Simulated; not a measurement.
A set of 12 reactions (ligand exchange), with CCSD(T)/CBS values in kJ/mol:

| reaction | ΔE |
| --- | --- |
| `C[CH2][Al]([CH3])[OH]` + H₂Se → `[CH3][Al]([OH])[SeH]` + `CC` | -142.3 |
| `F[SiH2]O[SiH](F)F` + `N[SiH2]F` → `F[SiH2]N[SiH](F)F` + `O[SiH2]F` | 57.4 |
| `OB(S)Cl` + CH₃SH → `CSB(O)Cl` + H₂S | -7.8 |
| `[CH3][GeH2][Cl]` + `N[SiH](Cl)Cl` → `[Cl][GeH2][NH][SiH](Cl)Cl` + CH₄ | -33.2 |
| `CO[SiH](Cl)O[SiH3]` + CH₃SH → `CO[SiH](Cl)SC` + `O[SiH3]` | 70.5 |
| `OB[SiH](F)[AlH2]` + `OCO` → `OBOCO` + `F[SiH2][AlH2]` | -149.6 |
| `NC1=C[SiH]1[SiH3]` + `O[Si](O)(O)F` → `O[Si](O)(F)O[SiH3]` + `NC1=C[SiH2]1` | -100.6 |
| `BOB[SiH2][AlH2]` + H–F → `BOBF` + `[AlH2][SiH3]` | -165.6 |
| `F[Si](F)(Cl)Br` + NH₃ → `N[Si](F)(Cl)Br` + H–F | 69.0 |
| `[CH3][GeH2][Se]C` + HCl → `[CH3][GeH2][Cl]` + `C[SeH]` | -15.9 |
| `C[SiH](C)I` + HCl → `C[SiH](Cl)I` + CH₄ | -98.5 |
| `CB(O)CO` + H₂S → `CB(O)S` + CH₃OH | -75.0 |

Isolated molecules relaxed with PBE0-D4/def2-TZVP; ΔE leaves out vibrations. CBS: MP2 limit from def2 TZ/QZ plus the TZ coupled-cluster correction, frozen cores. This one scheme is used for every species. Functionals use def2-TZVPP. def2 core potentials past Kr. For Br, Ge, I, Se outer-core shells are correlated without core-valence functions, which leaves a few kJ/mol of doubt a bond. Scalar relativity is left out up to krypton. One conformer a species, not always the lowest.

Q: Give the mean, mean absolute and largest difference (level minus CCSD(T)/CBS, kJ/mol) for: PBE-D4, r2SCAN-D4, ωB97M-V, PBE, r2SCAN, PBE0, HF/def2-TZVPP, MP2/def2-TZVPP, SCS-MP2/def2-TZVPP, CCSD/def2-TZVPP, HF/def2-QZVPP, SCS-MP2/def2-QZVPP, HF/CBS(def2), CCSD/CBS(def2). (An estimate is asked.)

A: The calculation gave: 
```tsv
level	mean	mean absolute	largest
PBE-D4	4.0	8.7	28.1
r2SCAN-D4	0.2	3.0	8.0
ωB97M-V	-0.9	3.3	-9.7
PBE	4.3	9.2	28.4
r2SCAN	0.2	3.4	8.1
PBE0	2.0	5.6	18.5
HF/def2-TZVPP	-6.4	16.4	-44.7
MP2/def2-TZVPP	-3.1	3.3	-8.5
SCS-MP2/def2-TZVPP	-3.0	4.8	-15.2
CCSD/def2-TZVPP	-0.1	4.0	-12.2
HF/def2-QZVPP	-6.2	17.3	-45.0
SCS-MP2/def2-QZVPP	-3.1	4.7	-12.1
HF/CBS(def2)	-6.2	17.4	-45.1
CCSD/CBS(def2)	-0.3	2.4	-5.5
```

The largest T1 diagnostic in the set is 0.017, for `BOB[SiH2][AlH2]` (customary mark 0.02).

CCSD(T)/CBS is a level of theory with its own doubt, and the functionals carry their triple-zeta basis error, so these figures describe this set and don't rank the functionals.

Wall times of runs on species here (2 to 14 atoms): PBE-D4/def2-TZVPP single point (42 runs), 0.2 to 11 s each on 2 to 4 threads, plus one NVIDIA H100 GPU for 3 of the runs; B97M-V/def2-TZVPP single point (34 runs), 0.45 to 19 s each on 2 to 4 threads; MP2/def2-QZVPP single point (31 runs), 4.3 to 43 s each on 2 to 4 threads, plus one NVIDIA H100 GPU for 4 of the runs; PBE0-D4/def2-TZVP vibrational analysis (34 runs), 1.2 s to 7.1 min each on 2 to 4 threads. They ran on various AMD EPYC, Arm Neoverse and Intel Xeon processors (where recorded). Some hosts and some GPUs were shared, so the times are rough. The program was a development build.
